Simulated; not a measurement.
Task: Charge is removed step by step from the 7s up level of the berkelium ion Bk+, starting from [Rn] 5f9 7s(up 1, down 0). Calculated with a radial shooting solver on a logarithmic mesh with Libxc functionals: scalar-relativistic Kohn-Sham, PBE, spin-polarised, spherical densities, finite nucleus; open shells are filled with parallel spins first (spin-orbit coupling, left out, can overturn this in heavy ions); Fermi nuclear charge, rms radius 5.82 fm (estimated from 0.836 A^(1/3) + 0.57 fm). At the starting occupation the eigenvalue is -9.648 eV. Estimate the energy to remove one whole electron from this level, the eigenvalue at the end, and how far E(n) bends from a straight line.

Result: Delta-SCF 12.478 eV; final eigenvalue -15.365 eV; the deviation from the straight line is -0.721 eV at 0.5 electron removed, the largest on the grid computed. Slater's transition state (half an electron removed) gives 12.464 eV. Integrating minus the eigenvalue over the occupation (Janak's theorem) gives 12.485 eV. In this scalar-relativistic scheme the density is built from large components alone, so the theorem holds only approximately. The mean slope of the eigenvalue, de/dn, is 5.72 eV per electron. Ionisation energy of Bk+ in the NIST Atomic Spectra Database: 11.9 eV (semi-empirical).

Timing: 5 timed runs behind this took 0.52 to 0.54 s of wall time each (median 0.53 s), on one thread (processor not recorded).
